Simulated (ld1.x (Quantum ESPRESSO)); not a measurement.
**Pseudopotential generation for mercury: TM, LDA (PZ), fully relativistic.**

Input for ld1.x (Quantum ESPRESSO) 7.5:

```
&input
   title='Hg', zed=80., rel=2, dft='PZ', iswitch=3,
   config='[Xe] 4f14 5d10 6s1 6p0', rel_dist='average',
   nld=5, rlderiv=2.40, eminld=-8.0, emaxld=5.0, deld=0.04
 /
 &inputp
   pseudotype=2, tm=.true., lloc=0,
   nlcc=.true.,
   file_pseudopw='Hg.UPF', file_wfcaegen='ae.wfc', file_wfcncgen='nc.wfc', file_beta='beta', file_chi='chi'
 /
3
5P  2  1   6.00   0.00  1.75  1.75  0.0
5D  3  2  10.00   0.00  1.30  1.30  0.0
6S  1  0   1.00   0.00  2.20  2.20  0.0
 &test
   configts(1)='5p6 5d10 6s1 6p0'
 /
```

Command:

```bash
ld1.x < Hg.in > Hg.out
```

The program printed (shortened: banner, matrices, multipoles, cross overlaps and the repeated all-electron block are left out):

```
Program LD1 v.7.5
     --------------------------- All-electron run ----------------------------

     Hg
     dirac relativistic calculation

     atomic number is 80.00
     dft =PZ   lsd =0 sic =0 latt =0  beta=0.20 tr2=1.0E-14
     Exchange-correlation= PZ
                           (   1   1   0   0   0   0   0)
     mesh =1279 r(mesh) =  98.78773 a.u. xmin = -7.00 dx = 0.01250
     1 Ry =  13.60569312 eV, c = 137.03599908

     n l j   nl                  e(Ry)          e(Ha)          e(eV)
     Spin orbit split results
     1 0 0.5 1S 1( 2.00)     -6099.7504     -3049.8752    -82991.3324
     2 0 0.5 2S 1( 2.00)     -1080.8305      -540.4152    -14705.4477
     2 1 0.5 2P 1( 2.00)     -1037.1832      -518.5916    -14111.5968
     2 1 1.5 2P 1( 4.00)      -894.1541      -447.0770    -12165.5860
     3 0 0.5 3S 1( 2.00)      -256.9403      -128.4701     -3495.8506
     3 1 0.5 3P 1( 2.00)      -237.2701      -118.6351     -3228.2245
     3 1 1.5 3P 1( 4.00)      -205.5956      -102.7978     -2797.2702
     4 0 0.5 4S 1( 2.00)       -56.9621       -28.4811      -775.0094
     4 1 0.5 4P 1( 2.00)       -48.5367       -24.2684      -660.3759
     4 1 1.5 4P 1( 4.00)       -40.8697       -20.4349      -556.0607
     3 2 1.5 3D 1( 4.00)      -172.9743       -86.4871     -2353.4346
     3 2 2.5 3D 1( 6.00)      -166.1834       -83.0917     -2261.0398
     5 0 0.5 5S 1( 2.00)        -9.3623        -4.6812      -127.3809
     5 1 0.5 5P 1( 2.00)        -6.5722        -3.2861       -89.4187
     5 1 1.5 5P 1( 4.00)        -5.2145        -2.6073       -70.9470
     4 2 1.5 4D 1( 4.00)       -27.0872       -13.5436      -368.5403
     4 2 2.5 4D 1( 6.00)       -25.6580       -12.8290      -349.0951
     4 3 2.5 4F 1( 6.00)        -7.9003        -3.9501      -107.4884
     4 3 3.5 4F 1( 8.00)        -7.5918        -3.7959      -103.2916
     5 2 1.5 5D 1( 4.00)        -1.4888        -0.7444       -20.2559
     5 2 2.5 5D 1( 6.00)        -1.3501        -0.6750       -18.3684
     6 0 0.5 6S 1( 1.00)        -1.1109        -0.5555       -15.1151
     6 1 0.5 6P 1( 0.00)        -0.6353        -0.3176        -8.6437
     6 1 1.5 6P 1( 0.00)        -0.5406        -0.2703        -7.3551
     Averaged results
     1 0     1S 1( 2.00)     -6099.7504     -3049.8752    -82991.3324
     2 0     2S 1( 2.00)     -1080.8305      -540.4152    -14705.4477
     2 1     2P 1( 6.00)      -941.8305      -470.9152    -12814.2562
     3 0     3S 1( 2.00)      -256.9403      -128.4701     -3495.8506
     3 1     3P 1( 6.00)      -216.1538      -108.0769     -2940.9216
     4 0     4S 1( 2.00)       -56.9621       -28.4811      -775.0094
     4 1     4P 1( 6.00)       -43.4254       -21.7127      -590.8325
     3 2     3D 1(10.00)      -168.8997       -84.4499     -2297.9977
     5 0     5S 1( 2.00)        -9.3623        -4.6812      -127.3809
     5 1     5P 1( 6.00)        -5.6671        -2.8335       -77.1042
     4 2     4D 1(10.00)       -26.2297       -13.1148      -356.8732
     4 3     4F 1(14.00)        -7.7240        -3.8620      -105.0903
     5 2     5D 1(10.00)        -1.4055        -0.7028       -19.1234
     6 0     6S 1( 1.00)        -1.1109        -0.5555       -15.1151
     6 1     6P 1( 0.00)        -0.5722        -0.2861        -7.7846

     final scf error:  7.9E-15 reached in  31 iterations

     Etot =  -39301.925668 Ry,  -19650.962834 Ha, -534729.939786 eV

     Ekin =   45350.280217 Ry,   22675.140109 Ha,  617021.995681 eV
     Encl =  -99141.836064 Ry,  -49570.918032 Ha,-1348893.397133 eV
     Eh   =   15214.805268 Ry,    7607.402634 Ha,  207007.971406 eV
     Exc  =    -725.175090 Ry,    -362.587545 Ha,   -9866.509740 eV

     normalization and overlap integrals

     s(1S/1S) =  1.000000  <r> =   0.0166  <r2> =    0.0004  r(max) =   0.0102
     s(2S/2S) =  1.000000  <r> =   0.0693  <r2> =    0.0057  r(max) =   0.0589
     s(2P/2P) =  1.000000  <r> =   0.0569  <r2> =    0.0041  r(max) =   0.0442
     s(2P/2P) =  1.000000  <r> =   0.0656  <r2> =    0.0052  r(max) =   0.0513
     s(3S/3S) =  1.000000  <r> =   0.1802  <r2> =    0.0373  r(max) =   0.1662
     s(3P/3P) =  1.000000  <r> =   0.1705  <r2> =    0.0340  r(max) =   0.1561
     s(3P/3P) =  1.000000  <r> =   0.1864  <r2> =    0.0404  r(max) =   0.1704
     s(4S/4S) =  1.000000  <r> =   0.3993  <r2> =    0.1802  r(max) =   0.3746
     s(4P/4P) =  1.000000  <r> =   0.4012  <r2> =    0.1834  r(max) =   0.3746
     s(4P/4P) =  1.000000  <r> =   0.4357  <r2> =    0.2159  r(max) =   0.4037
     s(3D/3D) =  1.000000  <r> =   0.1622  <r2> =    0.0309  r(max) =   0.1327
     s(3D/3D) =  1.000000  <r> =   0.1670  <r2> =    0.0326  r(max) =   0.1378
     s(5S/5S) =  1.000000  <r> =   0.9014  <r2> =    0.9120  r(max) =   0.8232
     s(5P/5P) =  1.000000  <r> =   0.9707  <r2> =    1.0653  r(max) =   0.8763
     s(5P/5P) =  1.000000  <r> =   1.0687  <r2> =    1.2929  r(max) =   0.9565
     s(4D/4D) =  1.000000  <r> =   0.4427  <r2> =    0.2267  r(max) =   0.3987
     s(4D/4D) =  1.000000  <r> =   0.4539  <r2> =    0.2381  r(max) =   0.4088
     s(4F/4F) =  1.000000  <r> =   0.4793  <r2> =    0.2774  r(max) =   0.3653
     s(4F/4F) =  1.000000  <r> =   0.4861  <r2> =    0.2853  r(max) =   0.3699
     s(5D/5D) =  1.000000  <r> =   1.4380  <r2> =    2.4395  r(max) =   1.1394
     s(5D/5D) =  1.000000  <r> =   1.5000  <r2> =    2.6622  r(max) =   1.1829
     s(6S/6S) =  1.000000  <r> =   2.4946  <r2> =    7.0387  r(max) =   2.1286
     s(6P/6P) =  1.000000  <r> =   3.1241  <r2> =   11.1470  r(max) =   2.5999
     s(6P/6P) =  1.000000  <r> =   3.4757  <r2> =   13.7695  r(max) =   2.9095

     ------------------------ End of All-electron run ------------------------

     --------------------- Generating NC pseudopotential ---------------------

      Generating local pot.: lloc=0, matching radius rcloc =   2.2000

      Computing core charge for nlcc:

       r > 0.75 : true rho core
       r < 0.75 : rho core = a sin(br)/r    a=  47.17  b=   3.48

      Integrated core pseudo-charge :  14.44

     Fully relativistic calculation: |psi|^2

     Wfc 5P LC norm =  0.99945875 SC norm =  0.00054123 missing  0.00000002

     Wfc 5P LC norm =  0.99954568 SC norm =  0.00045417 missing  0.00000015

     Wfc 5D LC norm =  0.99974331 SC norm =  0.00025660 missing  0.00000009

     Wfc 5D LC norm =  0.99976311 SC norm =  0.00023407 missing  0.00000282

      Wfc   5P  rcut= 1.765  Using Troullier-Martins method

      Wfc   5P  rcut= 1.765  Using Troullier-Martins method

      Wfc   5D  rcut= 1.307  Using Troullier-Martins method

      Wfc   5D  rcut= 1.307  Using Troullier-Martins method

     ------------------- End of pseudopotential generation -------------------

     Computing logarithmic derivative in   2.39706
     Computing logarithmic derivative in   2.39706
     Computing the partial wave expansion
       no projector for channel:   0
     R is outside the sphere for l=    1 j= 0.50
     R is outside the sphere for l=    1 j= 1.50
     R is outside the sphere for l=    2 j= 1.50
     R is outside the sphere for l=    2 j= 2.50

     ---------------------- Testing the pseudopotential ----------------------

     Hg
     dirac relativistic calculation

     atomic number is 80.00   valence charge is 18.00
     dft =PZ   lsd =0 sic =0 latt =0  beta=0.20 tr2=1.0E-14
     mesh =1279 r(mesh) =  98.78773 xmin = -7.00 dx = 0.01250

     n l  j  nl             e AE (Ry)       e PS (Ry)    De AE-PS (Ry)
     2 1 0.5 5P   1( 2.00)       -6.57215       -6.57215       -0.00000
     2 1 1.5 5P   1( 4.00)       -5.21451       -5.21451        0.00000
     3 2 1.5 5D   1( 4.00)       -1.48878       -1.48871       -0.00007
     3 2 2.5 5D   1( 6.00)       -1.35005       -1.35009        0.00004
     1 0 0.5 6S   1( 1.00)       -1.11094       -1.11094        0.00000
     3 1 0.5 6P   1( 0.00)       -0.63530       -0.52159       -0.11370  !
     3 1 1.5 6P   1( 0.00)       -0.54059       -0.47840       -0.06218  !

     eps = 8.4E-15  iter = 12

     Etot =  -39301.925668 Ry,  -19650.962834 Ha, -534729.939786 eV
     Etotps =  -273.702228 Ry,    -136.851114 Ha,   -3723.908527 eV

     Ekin =      88.822270 Ry,      44.411135 Ha,    1208.488552 eV
     Encl =    -344.898126 Ry,    -172.449063 Ha,   -4692.578057 eV
     Ehrt =     191.793886 Ry,      95.896943 Ha,    2609.488756 eV
     Ecxc =     -67.037328 Ry,     -33.518664 Ha,    -912.089316 eV
     (Ecc =     -37.438238 Ry,     -18.719119 Ha,    -509.373180 eV)
     Epseu=    -142.382931 Ry,     -71.191465 Ha,   -1937.218463 eV

     ---------------------- End of pseudopotential test ----------------------
```

Generation and configuration tests took about 1.8 s on one core of a shared server CPU.
